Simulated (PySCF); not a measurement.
Structure from NMR data

The spectra below were simulated for a compound C2H5F3OSi.

1H NMR (500 MHz, computed): δ 6.32 (m, 1H), 4.84 (m, 2H), 4.32 (m, 2H).

13C{1H} NMR (computed): δ 124.0 (CH), 70.3 (CH2).

Calculated, not measured (PySCF): geometry from GFN2-xTB, NMR shieldings at PBE0/pcSseg-1/GIAO. Non-relativistic Hamiltonian, rapidly exchanging positions averaged, isolated molecule, single conformer.

Referencing at the same level of theory: 1H (σref 31.72), 13C (σref 186.93) vs TMS.

Task: Which of these isomers gave the spectra?
A. FC(F)(F)CO[SiH3]
B. CCO[Si](F)(F)F
C. O[SiH2]CC(F)(F)F
D. FC(F)O[C@@H](F)[SiH3]
E. F[SiH2]OCC(F)F

Result: E. 

The formula gives 0 degrees of unsaturation. 2 carbon signals for 2 carbons: no two carbons are equivalent. Carbon types of the structure: 1 × CH, 1 × CH2, leaving 2 H on heteroatoms. δC 124.0: sp3 CH bonded to 2 F; 2 electronegative neighbours deshield it. δC 70.3: sp3 CH2 bonded to O; pulled downfield by the heteroatom. δH 6.32: hydrogen on an sp3 CH bonded to 2 F; its carbon carries F, hence the downfield position. δH 4.84: hydrogen on a silicon bonded to F, O. δH 4.32: hydrogen on an sp3 CH2 bonded to O; its carbon carries O, an electronegative neighbour.

The others: FC(F)(F)CO[SiH3] would give 2 signals for carbon-bound and other non-exchanging H, not 3; CCO[Si](F)(F)F would give 2 signals for carbon-bound and other non-exchanging H, not 3; FC(F)O[C@@H](F)[SiH3] has carbons computed at 122.2, 111.6, with a different DEPT pattern; O[SiH2]CC(F)(F)F would give 2 signals for carbon-bound and other non-exchanging H, not 3.

Splittings by 19F in the carbon and heteronuclear signals aren't shown, as no couplings were computed. Shifts are as computed. Against solution values, carbons near 30 ppm lie about +3 ppm off and those near 130 ppm about +5 ppm. Of 1309 compounds with measured shifts, 239 miss one by over three times the rms of a fit or turn the order of signals round; such compounds aren't used in these exercises. Multiplicities follow the n + 1 count of equivalent neighbours, as no J values were calculated; m marks all less simple cases, F and P coupling included.

Cost: 5 timed runs behind this (PBE0/pcSseg-1 NMR shielding; inputs of 12 atoms) needed 21 to 38 s of wall time each (median 31 s), on one thread of Arm Neoverse N1 or Arm Neoverse V1. The hosts were shared with other jobs, which can slow a run.
